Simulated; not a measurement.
Gas-phase electronic energies from the program, PBE0-D4/def2-TZVP geometries. CCSD(T)/CBS is the MP2 limit (def2-TZVPP, def2-QZVPP) plus CCSD(T) − MP2 in def2-TZVPP, frozen cores. This one scheme is used for every species. DFT in def2-TZVPP. B3LYP here is the variant with VWN-RPA as its local correlation; programs differ in this. For Se outer-core shells are correlated without core-valence functions, which leaves a few kJ/mol of doubt a bond. Scalar relativity is left out up to krypton. Each species was taken in one conformer, which may not be the lowest.

Consider the formal exchange of groups at the Se–Si bond: `CC[SiH2][SeH]` + `NBF` → `NB(F)[SeH]` + `CC[SiH3]`.

`CC[SiH2][SeH]`:

Z-matrix (Å, degrees):
```
C
C 1 1.524
H 1 1.093 2 111.3
H 1 1.093 2 111.4 3 -120.1
H 1 1.092 2 111.1 3 119.6
Si 2 1.872 1 114.2 3 -60.3
H 2 1.097 1 110.8 3 60.5
H 2 1.096 1 110.7 3 177.8
Se 6 2.286 2 112.7 1 -59.0
H 6 1.487 2 111.0 1 56.4
H 6 1.487 2 110.3 1 177.8
H 9 1.470 6 93.1 2 -66.0
```

`NBF`:

```xyz
6

N    -0.103   -0.465    0.551
B     0.085    0.458   -0.471
F     0.375    0.020   -1.701
H    -0.322   -0.190    1.491
H    -0.031   -1.459    0.411
H    -0.005    1.635   -0.281
```

`NB(F)[SeH]`:

```xyz
7

N    -0.849    0.551   -0.697
B    -0.072   -0.197    0.183
F    -0.663   -1.093    0.978
Se    1.878    0.040    0.281
H    -0.479    1.242   -1.323
H    -1.847    0.430   -0.749
H     2.032   -0.974    1.328
```

`CC[SiH3]`:

```xyz
11

C     0.291    1.040    0.923
C     0.018    0.522   -0.486
Si   -0.287   -1.328   -0.554
H     0.465    2.119    0.928
H     1.173    0.564    1.359
H    -0.551    0.840    1.591
H     0.860    0.752   -1.149
H    -0.853    1.027   -0.918
H    -1.464   -1.690    0.285
H     0.895   -2.068   -0.032
H    -0.547   -1.777   -1.949
```

Task: Is it downhill or uphill in electronic energy at CCSD(T)/CBS, and by how much? (An estimate is asked.)

Result: the program gave: Uphill: ΔE = +0.22 eV.

Task: What do these levels give: B3LYP-D4, PBE0, HF/def2-TZVPP, CCSD/def2-TZVPP, HF/CBS(def2), CCSD/CBS(def2)? (An estimate is asked.)

Result: the program gave: B3LYP-D4 0.21, PBE0 0.19, HF/def2-TZVPP 0.20, CCSD/def2-TZVPP 0.18, HF/CBS(def2) 0.21, CCSD/CBS(def2) 0.22 eV.

Largest T1 diagnostic among the species: 0.012.

Wall-clock times of runs on species here (6 to 12 atoms): PBE0-D4/def2-TZVPP single point (4 runs), 0.45 to 3.2 s each on 2 to 4 threads; B3LYP-D4/def2-TZVPP single point (4 runs), 0.6 to 4.9 s each on 2 to 4 threads; PBE0-D4/def2-TZVP relaxation (4 runs), 3 to 25 s each on 2 to 4 threads; CCSD(T)/def2-TZVPP single point (4 runs), 3.1 s to 3.2 min each on 2 to 4 threads; PBE0-D4/def2-TZVP vibrational analysis (3 runs), 11 s to 1.7 min each on 2 threads; CCSD(T)/def2-QZVPP single point, 2.8 min on 2 threads. They ran on AMD EPYC 7R32 or Arm Neoverse V2 (where recorded). Some hosts were shared, and the program was a development build.
